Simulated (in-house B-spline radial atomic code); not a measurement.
Response and correlation along the 6-electron series, closed shell [He] 2s2 (2p1/2)2; the second-order energy is extrapolated in partial waves. Computed with a B-spline radial code for spherical atoms: relativistic RPA and second-order many-body perturbation theory on Dirac-Hartree-Fock.

Closed in jj coupling only.

For ions that NIST doesn't list, the configuration is carried over from the isoelectronic series.

| ion | Z | dipole polarisability (bohr³) | quadrupole polarisability (bohr⁵) | ratio of RPA to uncoupled dipole | second order correlation energy (Eh) | C6 of two such ions (Eh bohr⁶) |
| --- | --- | --- | --- | --- | --- | --- |
| Ds104+ | 110 | 5.0094e-06 | 8.178e-09 | 1.0168 | -0.32423 | 1.0447e-08 |
| Rg105+ | 111 | ? | ? | ? | ? | ? |
| Cn106+ | 112 | ? | ? | ? | ? | ? |
| Fl108+ | 114 | 3.7261e-06 | 5.4497e-09 | 1.0148 | -0.3432 | 6.8915e-09 |
| Mc109+ | 115 | 3.4575e-06 | 4.9166e-09 | 1.0143 | -0.34899 | 6.1998e-09 |
| Lv110+ | 116 | 3.2077e-06 | 4.4332e-09 | 1.0139 | -0.35526 | 5.5741e-09 |
| Ts111+ | 117 | 2.9744e-06 | 3.9941e-09 | 1.0135 | -0.36201 | 5.0068e-09 |
| Og112+ | 118 | 2.757e-06 | 3.5957e-09 | 1.0131 | -0.36951 | 4.4933e-09 |

(1) Fill in the row of Rg105+.

(2) Fill in the row of Cn106+.

(3) How fast does the dipole polarisability fall along the series?

## Answers

(1) dipole polarisability (bohr³): 4.6535e-06; quadrupole polarisability (bohr⁵): 7.3938e-09; ratio of RPA to uncoupled dipole: 1.0162; second order correlation energy (Eh): -0.32846; C6 of two such ions (Eh bohr⁶): 9.4225e-09.

(2) dipole polarisability (bohr³): 4.3224e-06; quadrupole polarisability (bohr⁵): 6.6824e-09; ratio of RPA to uncoupled dipole: 1.0157; second order correlation energy (Eh): -0.33301; C6 of two such ions (Eh bohr⁶): 8.495e-09.

(3) From 5.009e-06 to 2.757e-06 bohr³; a fit of its logarithm against log Z from Z = 110 to 118 has slope -8.50.

Time and hardware: 8 timed runs behind this took 0.3 to 1.2 s of wall time each (median 0.65 s), on one thread (processor not recorded).
